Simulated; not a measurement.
Reactions of C2H6SSi (`C=C[SiH2]S`).

Program: an electronic-structure code. Geometries: PBE0-D4/def2-TZVP. ΔE: electronic, gas phase. CCSD(T)/CBS adds triple-zeta CCSD(T) − MP2 to the extrapolated MP2 energy (def2 sets, frozen cores). This one scheme is used for every species. One conformer a species, not always the lowest.

**Question.** Order these by ΔE at CCSD(T)/CBS, lowest first. (Estimate.)
A. `C=C[SiH2]S` → `CC[Si]S`
B. `C=C[SiH2]S` → `C=CS` + `[SiH2]`
C. `C=C[SiH2]S` → `C[Si]SC`
D. `C=C[SiH2]S` → `[SiH3]/C=C\S`
E. `C=C[SiH2]S` → `C=C` + `[SiH]S`
F. `C=C[SiH2]S` → `CC1[SiH2]S1`
G. `C=C[SiH2]S` + `S[SiH](Cl)Cl` → `C=C[SiH2]S[SiH](Cl)Cl` + H₂S

**Answer.** G (-13.0 kJ/mol), F (+20.3 kJ/mol), C (+28.5 kJ/mol), A (+39.1 kJ/mol), D (+101.0 kJ/mol), E (+168.2 kJ/mol), B (+338.8 kJ/mol).

Largest T1 diagnostic: 0.016, for `[SiH]S`.

Wall times of runs on species here: PBE0-D4/def2-TZVP vibrational analysis (10 runs), 0.9 s to 6.8 min each. They ran on 2 to 4 threads of various AMD EPYC, Arm Neoverse and Intel Xeon processors (where recorded). Some shared hosts; development build.
